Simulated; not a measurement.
**C4H8GaN: where a starting geometry ends**

The starting geometry of this gas-phase singlet was optimised with GFN2-xTB.

```xyz
14

C    -2.0507   -0.4354    0.4538
C    -1.0764    0.6128    0.9781
C     0.3228    0.3905    0.4063
C     0.4714    0.5924   -0.9800
Ga    0.9086   -1.4544   -0.5347
N     0.7132    0.2799   -2.0832
H    -2.0528   -0.4377   -0.6395
H    -3.0616   -0.2357    0.8034
H    -1.7485   -1.4288    0.8025
H    -1.0234    0.5493    2.0675
H    -1.4349    1.6161    0.7223
H     1.0903    0.9435    0.9577
H     2.4271   -1.7266   -0.5721
H    -0.1334   -2.4470   -1.0719
```

Q: Predict what becomes of its bonds when it is optimised with B3LYP-D3(BJ)/def2-SVP.

A: A bond breaks, giving a structure given below by its coordinates. Distances that change by over a tenth: Ga5–N6 (2.33 → 3.80 Å). Contacts that open: C4–Ga5 (2.14 → 2.87 Å).

The energy falls by 0.47 eV over 39 steps:

| step | E − E(last) (eV) |
| --- | --- |
| 1 | 0.471 |
| 5 | 0.127 |
| 9 | 0.021 |
| 14 | 0.015 |
| 18 | 0.011 |
| 22 | 0.007 |
| 26 | 0.004 |
| 31 | 0.001 |
| 35 | 0.000 |
| 39 | 0.000 |

Final geometry (Å):

```xyz
14

C    -2.1054   -0.3620    0.1202
C    -0.9970    0.3610    0.8821
C     0.3745    0.2866    0.1719
C     0.3729    0.9325   -1.1291
Ga    1.0270   -1.6229    0.0036
N     0.3389    1.4085   -2.1881
H    -2.2300    0.0545   -0.8918
H    -3.0712   -0.2816    0.6417
H    -1.8827   -1.4402    0.0141
H    -0.8845   -0.0767    1.8877
H    -1.2788    1.4177    1.0299
H     1.1419    0.7818    0.7959
H     1.8732   -2.0690   -1.2373
H     0.6727   -2.5714    1.2095
```

The end wasn't checked by frequencies. Run with an electronic-structure code, 110 s on 4 threads of Arm Neoverse V1 (shared host).
